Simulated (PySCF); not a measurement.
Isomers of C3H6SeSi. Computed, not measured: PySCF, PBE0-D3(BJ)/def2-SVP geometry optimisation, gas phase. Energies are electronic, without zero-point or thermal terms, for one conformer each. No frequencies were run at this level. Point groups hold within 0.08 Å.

Problem. Rank from lowest to highest electronic energy at this level (kJ/mol).
A. `[CH:1]#[C:2][SiH2:3][Se:4][CH3:5]` with C2–Si3–Se4–C5 -56°
B. `[CH2:1]=[C:2]1[CH2:3][SiH2:4][Se:5]1` with C1–C2–C3–Si4 -170°, C2–C3–Si4–Se5 -7°, C3–Si4–Se5–C2 6°, C1–C2–Se5–Si4 171°
C. `[CH:1]#[C:2][SiH2:3][CH2:4][SeH:5]` with C2–Si3–C4–Se5 58°, Si3–C4–Se5–H -49°

Solution. B (0.0), A (99.6), C (158.6).

As drawn, the lowest has a four-membered ring and a C=C bond outside aromatic rings, which the highest lacks; the highest has a C≡C bond, which the lowest lacks.

```json
{"SMILES": "C=C1C[SiH2][Se]1", "E (Eh)": "-2807.95369", "E rel (kJ/mol)": "0.0", "dipole (D)": "1.70", "point group": "C1", "A, B, C (MHz)": "3110, 2835, 1530"}
{"SMILES": "C#C[SiH2][Se]C", "E (Eh)": "-2807.91576", "E rel (kJ/mol)": "99.6", "dipole (D)": "1.68", "point group": "C1", "A, B, C (MHz)": "4431, 1423, 1202"}
{"SMILES": "C#C[SiH2]C[SeH]", "E (Eh)": "-2807.89327", "E rel (kJ/mol)": "158.6", "dipole (D)": "1.06", "point group": "C1", "A, B, C (MHz)": "4051, 1262, 1012"}
```

Time and hardware: 3 timed runs behind this (PBE0-D3(BJ)/def2-SVP geometry optimisation; inputs of 11 atoms) took 28 to 65 s of wall time each, on one thread of various Arm Neoverse and Intel Xeon processors. The hosts were shared with other jobs, which can slow a run.
